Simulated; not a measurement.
Input (r2SCAN/def2-TZVP):

Input:
```yaml
crystal:
  periodic: [false, false, false]
  atoms:
    - {symbol: Cu, position_ang: [-0.00000000, -0.00000000, -0.04943660]}
    - {symbol: H, position_ang: [0.00000000, 0.00000000, 1.43366134]}
basis:
  gaussian:
    orbitals: def2-TZVP
hamiltonian:
  xc: {name: r2SCAN}
relax: {f_tol: 0.003, max_steps: 100}
```

Output:

```
WARN dft: RAYON_NUM_THREADS=1 ignored (pool sized by the plan → 1); use --threads N
Functional definition: r2SCAN
integrals: 0.01 GiB planned
497 factors; their error is unknown
mean field: 0.12 GiB planned
mean field evaluation 1: about -44652.3316 eV, gradient 5.8e1 eV
mean field evaluation 2: about -44490.8452 eV, gradient 4.1e2 eV
mean field evaluation 4: about -44655.2569 eV, gradient 1.9e1 eV
mean field evaluation 8: about -44655.8062 eV, gradient 1.2e-1 eV
mean field evaluation 16: about -44655.7785 eV, gradient 1.2e-5 eV
mean field -44655.77850811 eV, -1641.0695913994 hartree, gradient 1.2e-5 eV, S^2 0.000000; 0 other end points of the search recorded, 0 dependent functions left out
the calculation of the forces begins
reference -44655.77852042 eV, -1641.0695918516 hartree; 15, 15 occupied and 36, 36 virtual orbitals, 497 factors
relax step   1: F+E_penalty+E_count = -44655.77850811 eV  Δ(F+E_penalty+E_count) = +0.000e0 eV  max|allowed force component| = 2.788e-1 eV/Å  Δτ_max = 0.0000 Å  (26 SCF iters, accepted)
these checks for a lower state are left out or cut short: starts, cluster_reference, orbital_swaps, neighbouring_geometries, increment
integrals: 0.01 GiB planned
497 factors; their error is unknown
mean field: 0.12 GiB planned
mean field -44655.78084188 eV, -1641.0696771635 hartree, gradient 1.4e-5 eV, S^2 0.000000; 0 other end points of the search recorded, 0 dependent functions left out
the calculation of the forces begins
reference -44655.78085421 eV, -1641.0696776166 hartree; 15, 15 occupied and 36, 36 virtual orbitals, 497 factors
relax step   2: F+E_penalty+E_count = -44655.78084188 eV  Δ(F+E_penalty+E_count) = -2.334e-3 eV  max|allowed force component| = 1.330e-1 eV/Å  Δτ_max = 0.0057 Å  (25 SCF iters, accepted)
these checks for a lower state are left out or cut short: starts, cluster_reference, orbital_swaps, neighbouring_geometries, increment
integrals: 0.01 GiB planned
497 factors; their error is unknown
mean field: 0.12 GiB planned
mean field -44655.78149781 eV, -1641.0697012687 hartree, gradient 1.3e-5 eV, S^2 0.000000; 0 other end points of the search recorded, 0 dependent functions left out
the calculation of the forces begins
reference -44655.78151016 eV, -1641.0697017226 hartree; 15, 15 occupied and 36, 36 virtual orbitals, 497 factors
relax step   3: F+E_penalty+E_count = -44655.78149781 eV  Δ(F+E_penalty+E_count) = -6.559e-4 eV  max|allowed force component| = 3.637e-3 eV/Å  Δτ_max = 0.0050 Å  (25 SCF iters, accepted)
these checks for a lower state are left out or cut short: starts, cluster_reference, orbital_swaps, neighbouring_geometries, increment
integrals: 0.01 GiB planned
497 factors; their error is unknown
mean field: 0.12 GiB planned
mean field evaluation 32: about -44655.7815 eV, gradient 8.0e-6 eV
mean field -44655.78149826 eV, -1641.0697012853 hartree, gradient 8.7e-6 eV, S^2 0.000000; 0 other end points of the search recorded, 0 dependent functions left out
the calculation of the forces begins
reference -44655.78151061 eV, -1641.0697017392 hartree; 15, 15 occupied and 36, 36 virtual orbitals, 497 factors
relax step   4: F+E_penalty+E_count = -44655.78149826 eV  Δ(F+E_penalty+E_count) = -4.513e-7 eV  max|allowed force component| = 8.131e-4 eV/Å  Δτ_max = 0.0002 Å  (18 SCF iters, accepted)
integrals: 0.01 GiB planned
497 factors; their error is unknown
mean field: 0.12 GiB planned
mean field -44655.78149826 eV, -1641.0697012853 hartree, gradient 1.4e-5 eV, S^2 0.000000; 1 other end points of the search recorded, 0 dependent functions left out
the calculation of the forces begins
reference -44655.78151061 eV, -1641.0697017392 hartree; 15, 15 occupied and 36, 36 virtual orbitals, 497 factors
Total energy: -44655.78151061 eV, -1641.0697017392 hartree
Atom 0 at    -0.000000    -0.000000    -0.038917 Å, force    -0.000000     0.000000     0.000813 eV/Å
Atom 1 at     0.000000     0.000000     1.423142 Å, force    -0.000000     0.000000    -0.000813 eV/Å
Dipole moment:     0.000000     0.000000    -0.515635 e Å
```
